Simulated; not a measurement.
Polarisabilities and homonuclear dispersion coefficients (atomic units). All-electron calculation, non-relativistic Kohn-Sham, LB94 model potential, spin-polarised, spherical densities, point nucleus. Program: a radial shooting solver on a logarithmic mesh with Libxc functionals. Response by self-consistent Sternheimer equations with the Hartree and adiabatic LDA kernel. "Uncoupled" leaves out the induced potential. Quadrupole and octupole values are given only where no p, d or f shell is open. The Sternheimer factor gamma scales a distant field gradient at the nucleus by 1 - gamma.

species,configuration,alpha1 (bohr^3),"alpha1, uncoupled",alpha2 (bohr^5),alpha3 (bohr^7),C6,C8,Sternheimer gamma,recommended alpha1
Mg,[Ne] 3s2,60.66,102.3,658.6,11160,486.6,30720,-0.228,71.2 +/- 0.4
Al+,[Ne] 3s2,21.67,37.05,110.8,899.4,103.1,3223,-0.688,-
Si2+,[Ne] 3s2,10.75,18.34,32.88,161.1,35.09,677.7,-0.731,-
P3+,[Ne] 3s2,6.260,10.62,12.86,42.50,15.10,200.5,-0.688,-
S4+,[Ne] 3s2,4.011,6.763,5.932,14.15,7.490,72.97,-0.629,-
Cl5+,[Ne] 3s2,2.741,4.597,3.062,5.513,4.096,30.58,-0.571,-
Ar6+,[Ne] 3s2,1.964,3.277,1.715,2.408,2.406,14.21,-0.520,-
K7+,[Ne] 3s2,1.460,2.423,1.022,1.149,1.493,7.152,-0.476,-
Ca8+,[Ne] 3s2,1.116,1.844,0.6405,0.5872,0.9687,3.835,-0.437,-

Recommended values: Schwerdtfeger and Nagle, table of static dipole polarisabilities (2023 update), measured or computed.

Timing: 9 timed runs behind this took 0.38 to 0.43 s of wall time each (median 0.39 s), on one thread (processor not recorded).
